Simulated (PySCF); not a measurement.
Cl2OTi, charge -1, doublet, at a GFN2-xTB geometry (such geometries of metal compounds can be far from the true shape) (the multiplicity is a formal guess).

PySCF was given this input:
```python
from pyscf import gto, scf, dft, solvent

mol = gto.M(
    atom='''
Ti   -0.238088    0.181788   -0.170106
Cl    1.702536   -0.103713   -1.113709
Cl   -0.760536   -0.615537    1.786738
O    -1.347009    1.028489   -0.962395
''',
    basis='6-31g',
    charge=-1,
    spin=1,
    verbose=4,
)

mf = dft.UKS(mol)
mf.xc = 'b3lyp'
mf = mf.PCM()
mf.with_solvent.method = 'IEF-PCM'
mf.with_solvent.eps = 78.3553
mf.kernel()
mf.analyze()
```

Task: What does this run give for the <S^2>, total energy?

Result: 
```
Item                 Result
------------  -------------
<S^2>                 0.754
total energy  -1845.3305 Eh
```

These values belong to the state on which the SCF converged, which isn't shown to be the lowest.

Task: Roughly what does it cost on one core?

Result: about 20 core-seconds (a rough figure).
